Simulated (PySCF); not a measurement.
Intended: CaCl2, charge +1, doublet, at a GFN2-xTB geometry (such geometries of metal compounds can be far from the true shape) (a state made from the parent by changing its charge; the spin is typed, not shown lowest), PySCF with PBE0/cc-pVDZ, IEF-PCM(water).

Input for PySCF:
```python
from pyscf import gto, scf, dft, solvent

mol = gto.Mole()
mol.atom = '''
    Ca    0.72174078   -0.85501924    0.54399476
    Cl    0.57022180    0.73206431   -1.27970253
    Cl   -1.41932860    0.27384068    0.63970870
'''
mol.basis = 'cc-pvdz'
mol.charge = 1
mol.spin = 1
mol.verbose = 4
mol.build()

mf = dft.UKS(mol)
mf.xc = 'pbe0'
mf.PCM()
mf.kernel()
```

The log (banner, timings and long lists left out):

```
PySCF version 2.14.0

[INPUT] verbose = 4
[INPUT] num. atoms = 3
[INPUT] num. electrons = 53
[INPUT] charge = 1
[INPUT] spin (= nelec alpha-beta = 2S) = 1
[INPUT] symmetry False subgroup None
[INPUT] Mole.unit = angstrom
[INPUT] Symbol           X                Y                Z      unit          X                Y                Z       unit  Magmom
[INPUT]  1 Ca     0.721740780000  -0.855019240000   0.543994760000 AA    1.363892407130  -1.615752194834   1.028001109599 Bohr   0.0
[INPUT]  2 Cl     0.570221800000   0.732064310000  -1.279702530000 AA    1.077563032257   1.383401051469  -2.418287302613 Bohr   0.0
[INPUT]  3 Cl    -1.419328600000   0.273840680000   0.639708700000 AA   -2.682142334762   0.517483886965   1.208874242502 Bohr   0.0

nuclear repulsion = 203.127071269678
number of shells = 16
number of NR pGTOs = 154
number of NR cGTOs = 63
basis = cc-pvdz
ecp = {}

******** <class 'pyscf.dft.uks.UKS'> ********
method = UKS
initial guess = minao
damping factor = 0
level_shift factor = 0
DIIS = <class 'pyscf.scf.diis.CDIIS'>
diis_start_cycle = 1
diis_space = 8
diis_damp = 0
SCF conv_tol = 1e-09
SCF conv_tol_grad = None
SCF max_cycles = 50
direct_scf = True
direct_scf_tol = 1e-13
number electrons alpha = 27  beta = 26
XC library pyscf.dft.libxc version 7.1.2
    S. Lehtola, C. Steigemann, M. J. T. Oliveira, and M. A. L. Marques,  SoftwareX 7, 1–5 (2018)
XC functionals = pbe0
    C. Adamo and V. Barone,  J. Chem. Phys. 110, 6158 (1999)
    M. Ernzerhof and G. E. Scuseria,  J. Chem. Phys. 110, 5029 (1999)
radial grids:
    Treutler-Ahlrichs [JCP 102, 346 (1995); DOI:10.1063/1.469408] (M4) radial grids

becke partition: Becke, JCP 88, 2547 (1988); DOI:10.1063/1.454033
pruning grids: <function nwchem_prune>
grids dens level: 3
symmetrized grids: False
atomic radii adjust function: <function treutler_atomic_radii_adjust>
small_rho_cutoff = 0
Set gradient conv threshold to 3.16228e-05
tot grids = 58184
init E= -1597.66186156927

cycle= 1 E= -1597.31865771846  delta_E= 0.343  |g|= 0.15  |ddm|= 1.18
cycle= 2 E= -1597.31989106863  delta_E= -0.00123  |g|= 0.174  |ddm|= 0.47
cycle= 3 E= -1597.34242974268  delta_E= -0.0225  |g|= 0.0104  |ddm|= 0.227
cycle= 4 E= -1597.34250232049  delta_E= -7.26e-05  |g|= 0.00452  |ddm|= 0.015
cycle= 5 E= -1597.34251450807  delta_E= -1.22e-05  |g|= 0.000845  |ddm|= 0.00531
cycle= 6 E= -1597.34251515934  delta_E= -6.51e-07  |g|= 0.000312  |ddm|= 0.00136
cycle= 7 E= -1597.3425152608  delta_E= -1.01e-07  |g|= 8.54e-05  |ddm|= 0.000504
cycle= 8 E= -1597.34251527679  delta_E= -1.6e-08  |g|= 6.68e-05  |ddm|= 0.000262
cycle= 9 E= -1597.34251528296  delta_E= -6.17e-09  |g|= 3.75e-05  |ddm|= 0.000156
cycle= 10 E= -1597.34251528539  delta_E= -2.44e-09  |g|= 1.14e-05  |ddm|= 9.8e-05
cycle= 11 E= -1597.34251528582  delta_E= -4.28e-10  |g|= 3.98e-06  |ddm|= 5.5e-05
Extra cycle  E= -1597.34251528584  delta_E= -1.61e-11  |g|= 3.58e-06  |ddm|= 1.19e-05
converged SCF energy = -1597.34251528584  <S^2> = 0.75562016  2S+1 = 2.0056123
```

Question: Find the mistake and give the fix.

Answer: mf.PCM() returns a new object, which wasn't kept. The run ends without an error, but with the wrong result: -1597.34252 Eh against -1597.44825 Eh for the correct input (66.3 kcal/mol). Signs: the log shows method = UKS in place of PCMUKS and has no "Solvent Energy" lines, so this is a gas-phase run. Mend: mf = mf.PCM().
```diff
 mf.xc = 'pbe0'
-mf.PCM()
+mf = mf.PCM()
+mf.with_solvent.method = 'IEF-PCM'
+mf.with_solvent.eps = 78.3553
 mf.kernel()
```
